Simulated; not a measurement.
Consider the atomization: `B[CH](C)[GeH3]` → B• + 2 C• + Ge• + 9 H•.

Calculated with an electronic-structure code (gas phase, PBE0-D4/def2-TZVP geometries, no zero-point term in ΔE). CCSD(T)/CBS adds triple-zeta CCSD(T) − MP2 to the extrapolated MP2 energy (def2 sets, frozen cores). This one scheme is used for every species, atoms too. DFT in def2-TZVPP. B3LYP here is the variant with VWN-RPA as its local correlation; programs differ in this. Open shells (•) are unrestricted, without spin–orbit coupling. Spin–orbit coupling would lower the free atoms: a little for B, C; clearly for Ge. Bonds to Ge are less sure, by a few kJ/mol each and by 10 to 20 or more in all where they break to atoms, as the def2 sets lack core-valence functions. Scalar relativity is left out up to krypton.

(1) What is ΔE at CCSD(T)/CBS? (Estimate.)

(2) What do these levels give: PBE-D4, PBE0-D4, B3LYP-D4, ωB97X-V, ωB97M-V, B2PLYP, PBE, PBE0, HF/def2-TZVPP, MP2/def2-TZVPP, HF/def2-QZVPP, SCS-MP2/def2-QZVPP? (An estimate is asked.)

Largest T1 diagnostic among the species: 0.014.

Results:

(1) Computed: +4459.6 kJ/mol.

(2) The program gave: PBE-D4 4488.9, PBE0-D4 4463.0, B3LYP-D4 4461.0, ωB97X-V 4472.0, ωB97M-V 4461.5, B2PLYP 4414.5, PBE 4464.0, PBE0 4442.1, HF/def2-TZVPP 3411.9, MP2/def2-TZVPP 4388.5, HF/def2-QZVPP 3413.3, SCS-MP2/def2-QZVPP 4449.5 kJ/mol.

In def2-TZVPP, CCSD(T) changes the Hartree–Fock value by +968.9 kJ/mol (the triples alone add +45.9 kJ/mol) and MP2 changes it by +976.6 kJ/mol; breaking electron pairs costs correlation energy, which Hartree–Fock lacks. From PBE to PBE0 (25 % exact exchange), in def2-TZVPP and without D4, ΔE moves by −22.0 kJ/mol: exact exchange takes away binding that semilocal exchange gives to molecules. The D4 term adds +40.0 kJ/mol with B3LYP and +20.9 kJ/mol with PBE0; it sums over pairs of atoms, weighted by their polarisabilities, and B3LYP, whose exchange is more repulsive, gets the larger term.

For atomizations the MP2-based limit and the directly extrapolated one differ by several kJ/mol either way, and by 10 to 25 for some Ge, Se and Sn compounds, so smaller differences from it don't rank the levels.

Wall times of runs on species here (13 atoms): PBE-D4/def2-TZVPP single point, 3.1 s; PBE0-D4/def2-TZVPP single point, 3.6 s; wB97X-V/def2-TZVPP single point, 9.5 s; wB97M-V/def2-TZVPP single point, 15 s; PBE0-D4/def2-TZVP relaxation, 43 s; CCSD(T)/def2-TZVPP single point, 4.3 min. They ran on 4 threads of Arm Neoverse V1. The hosts were shared, so the times are rough. The program was a development build.
